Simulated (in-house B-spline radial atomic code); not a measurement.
Successive ionisation energies of nobelium; each step leads to the configuration of the next row (after the last: [Kr] 4d10 4f14 5s1). NIST's values go from ground level to ground level; the uncertainty of those that are theory runs from under 0.1 % in few-electron ions to several per cent in heavy many-electron ones. Computed with a radial B-spline atomic code at the basis-set limit: non-relativistic Hartree-Fock, average of the configuration, point nuclei.

This level leaves out relativity, spin-orbit splitting included, which matters for heavy ions.

```
  ion           configuration  ionisation energy (eV)  tabulated value (eV)    tabulated kind  computed minus tabulated (eV)  highest orbital  largest mean radius (bohr)
No24+          [Xe] 4f14 5d10                   712.3                   701  tabulated theory                           11.3               5d                     0.65853
No25+           [Xe] 4f14 5d9                   746.4                   734  tabulated theory                           12.4               5d                      0.6532
No26+           [Xe] 4f14 5d8                   780.8                   768  tabulated theory                           12.8               5d                     0.64834
No27+           [Xe] 4f14 5d7                   815.6                   805  tabulated theory                           10.6               5d                     0.64359
No28+           [Xe] 4f14 5d6                   850.8                   840  tabulated theory                           10.8               5d                     0.63893
No29+           [Xe] 4f14 5d5                   886.4                   875  tabulated theory                           11.4               5d                     0.63437
No30+           [Xe] 4f14 5d4                   922.4                   934  tabulated theory                          -11.6               5d                     0.62989
No31+           [Xe] 4f14 5d3                   958.8                   969  tabulated theory                          -10.2               5d                     0.62551
No32+           [Xe] 4f14 5d2                   995.5                  1010  tabulated theory                          -14.5               5d                      0.6212
No33+           [Xe] 4f14 5d1                  1032.6                  1045  tabulated theory                          -12.4               5d                     0.61697
No34+               [Xe] 4f14                  1196.6                  1220  tabulated theory                          -23.4               5p                     0.59668
No35+  [Kr] 4d10 4f14 5s2 5p5                  1234.8                  1260  tabulated theory                          -25.2               5p                     0.59315
No36+  [Kr] 4d10 4f14 5s2 5p4                  1273.3                  1300  tabulated theory                          -26.7               5p                     0.59001
No37+  [Kr] 4d10 4f14 5s2 5p3                  1312.0                  1350  tabulated theory                          -38.0               5p                     0.58692
No38+  [Kr] 4d10 4f14 5s2 5p2                  1351.1                  1500  tabulated theory                         -148.9               5p                     0.58388
No39+  [Kr] 4d10 4f14 5s2 5p1                  1390.5                  1550  tabulated theory                         -159.5               5p                     0.58088
No40+      [Kr] 4d10 4f14 5s2                  1494.1                  1680  tabulated theory                         -185.9               5s                     0.57198
```

Timing: 18 timed runs behind this needed 0.06 to 0.23 s of wall time each (median 0.1 s), on one thread (processor not recorded).
